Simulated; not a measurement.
Reactions of F$_{2}$GeH$_{4}$OSi (`F[SiH](F)[O][GeH3]`).

Program: an electronic-structure code. Geometries: PBE0-D4/def2-TZVP. ΔE: electronic, gas phase. CCSD(T)/CBS adds triple-zeta CCSD(T) − MP2 to the extrapolated MP2 energy (def2 sets, frozen cores). This one scheme is used for every species. DFT in def2-TZVPP. B3LYP here is the variant with VWN-RPA as its local correlation; programs differ in this. For Ge outer-core shells are correlated without core-valence functions, which leaves a few kJ/mol of doubt a bond. Scalar relativity is left out up to krypton. One conformer a species, not always the lowest.

| reaction | ωB97M-V (kcal/mol) | B3LYP-D4 (kcal/mol) | CCSD(T)/CBS(def2) (kcal/mol) |
| --- | --- | --- | --- |
| `F[SiH](F)[O][GeH3]` + `C[Si](C)(C)[Al]([F])[Cl]` → `F[SiH](Cl)[O][GeH3]` + `C[Si](C)(C)[Al]([F])[F]` | 7.0 | 6.8 | 7.2 |
| `F[SiH](F)[O][GeH3]` + `[SiH3]S` → `[SiH3][S][GeH3]` + `O[SiH](F)F` | -2.5 | -1.9 | -2.9 |
| `F[SiH](F)[O][GeH3]` + `O=C[CH2][GeH3]` → `F[SiH](F)[CH2][GeH3]` + `O=C[O][GeH3]` | 15.5 | 16.7 | 17.5 |
| `F[SiH](F)[O][GeH3]` + `[SiH3]S` → `F[SiH](F)S[SiH3]` + `[OH][GeH3]` | 17.7 | 18.2 | 18.1 |
| `F[SiH](F)[O][GeH3]` + CH₃OH → `C[O][GeH3]` + `O[SiH](F)F` | 4.4 | 4.7 | 4.5 |
| `F[SiH](F)[O][GeH3]` + `C[O][GeH]([SH])[Cl]` → `F[SiH](Cl)[O][GeH3]` + `C[O][GeH]([F])[SH]` | 14.2 | 14.8 | 15.1 |
| `F[SiH](F)[O][GeH3]` + HCl → `F[SiH](Cl)[O][GeH3]` + H–F | 12.2 | 12.6 | 11.8 |
| `F[SiH](F)[O][GeH3]` + `C[SiH2][SiH](O)O` → `C[SiH2][GeH3]` + `O[SiH](O)O[SiH](F)F` | -32.0 | -31.0 | -32.0 |
| `F[SiH](F)[O][GeH3]` + `F[SiH]1CN1` → `F[SiH]1C[N]1[GeH3]` + `O[SiH](F)F` | 4.3 | 4.3 | 3.4 |
| `F[SiH](F)[O][GeH3]` + `O[SiH2]C#[C][GeH3]` → `O[SiH](F)[O][GeH3]` + `F[SiH2]C#[C][GeH3]` | 0.2 | 0.2 | 0.2 |

Largest T1 diagnostic: 0.015, for `O=C[O][GeH3]`.

Wall-clock times of runs on species here (2 to 16 atoms): PBE0-D4/def2-TZVPP single point (26 runs), 0.15 to 8.5 s each on 2 to 4 threads, plus one NVIDIA H100 GPU for 4 of the runs; PBE0-D4/def2-TZVP vibrational analysis (19 runs), 1.2 s to 9 min each on 2 to 4 threads, plus one NVIDIA H100 GPU for 3 of the runs. They ran on various AMD EPYC, Arm Neoverse and Intel Xeon processors (where recorded). Some hosts and some GPUs were shared, and the program was a development build.
